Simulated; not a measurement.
Fm LXXII, 29 electrons, occupied as [Ar] 3d10 4s1 (the NIST ground configuration). Calculated with a radial shooting solver on a logarithmic mesh with Libxc functionals: Dirac Kohn-Sham, PBE, spin-unpolarised, spherical densities, finite nucleus; Fermi nuclear charge, rms radius 5.89 fm (estimated from 0.836 A^(1/3) + 0.57 fm).

Unscreened Slater integrals over Kohn-Sham orbitals (cm^-1). Large and small components are both included.

F0(4s1/2,4s1/2): 786600
F0(4s1/2,3d5/2): 974150
G2(4s1/2,3d5/2): 99873
F0(4s1/2,3d3/2): 983300
G2(4s1/2,3d3/2): 97270
F0(4s1/2,3p3/2): 954360
G1(4s1/2,3p3/2): 105270
F0(3d5/2,3d5/2): 1619100
F2(3d5/2,3d5/2): 835340
F4(3d5/2,3d5/2): 539960
F0(3d5/2,3d3/2): 1654700
F2(3d5/2,3d3/2): 845410
G2(3d5/2,3d3/2): 814190
G4(3d5/2,3d3/2): 525800
F0(3d5/2,3p3/2): 1505100
F2(3d5/2,3p3/2): 716530
G1(3d5/2,3p3/2): 749570
G3(3d5/2,3p3/2): 504160
F0(3d3/2,3d3/2): 1693700
F2(3d3/2,3d3/2): 859620
F0(3d3/2,3p3/2): 1533400
F2(3d3/2,3p3/2): 711820
G1(3d3/2,3p3/2): 721960
G3(3d3/2,3p3/2): 485240
F0(3p3/2,3p3/2): 1441000
F2(3p3/2,3p3/2): 710400

Cost: the calculation behind this took 0.07 s on one thread (processor not recorded).
